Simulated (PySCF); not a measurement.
Input for PySCF:
```python
from pyscf import gto, scf, dft

mol = gto.Mole()
mol.atom = '''
    Ge   -0.00000000   -0.00000000   -0.04951318
    H     0.00000000    0.00000000    1.58442176
'''
mol.basis = 'def2-svp'
mol.spin = 1
mol.verbose = 5
mol.build()

mf = dft.UKS(mol)
mf.xc = 'b3lyp'
mf.kernel()
mf.analyze()
```

### Question
What does this run give for the nuclear repulsion energy, dipole moment?

### Answer

```
Property                      Result
------------------------  ----------
nuclear repulsion energy  10.3637 Eh
dipole moment                 0.17 D
```

The nuclear repulsion energy follows from the nuclear charges and the geometry alone. The dipole moment belongs to the state on which the SCF converged, which isn't shown to be the lowest.
